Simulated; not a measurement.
The same group exchange along the group B, Al, Ga.

Gas-phase electronic energies from the program, PBE0-D4/def2-TZVP geometries. CCSD(T)/CBS adds triple-zeta CCSD(T) − MP2 to the extrapolated MP2 energy (def2 sets, frozen cores). Functionals use def2-TZVPP. For Br, Ga outer-core shells are correlated without core-valence functions, which leaves a few kJ/mol of doubt a bond. Scalar relativity is left out up to krypton. One conformer a species, not always the lowest.

| reaction | B2PLYP (kcal/mol) | CCSD(T)/CBS(def2) (kcal/mol) |
| --- | --- | --- |
| `OB(Cl)O[SiH3]` + `FC(Cl)(Cl)Br` → `OB(Br)O[SiH3]` + `FC(Cl)(Cl)Cl` | 2.5 | 1.6 |
| `[OH][Al]([Cl])[O][SiH3]` + `FC(Cl)(Cl)Br` → `[OH][Al]([Br])[O][SiH3]` + `FC(Cl)(Cl)Cl` | 0.7 | 0.3 |
| `[OH][Ga]([Cl])[O][SiH3]` + `FC(Cl)(Cl)Br` → `[OH][Ga]([Br])[O][SiH3]` + `FC(Cl)(Cl)Cl` | -2.4 | -2.5 |

Largest T1 diagnostic: 0.013, for `[OH][Ga]([Cl])[O][SiH3]`.

Wall times of runs on species here: PBE0-D4/def2-TZVP vibrational analysis (7 runs), 30 s to 1.9 min each. They ran on 2 to 4 threads of various AMD EPYC, Arm Neoverse and Intel Xeon processors (where recorded), plus one NVIDIA H100 GPU for 2 of the runs. Some shared hosts and GPUs; development build.
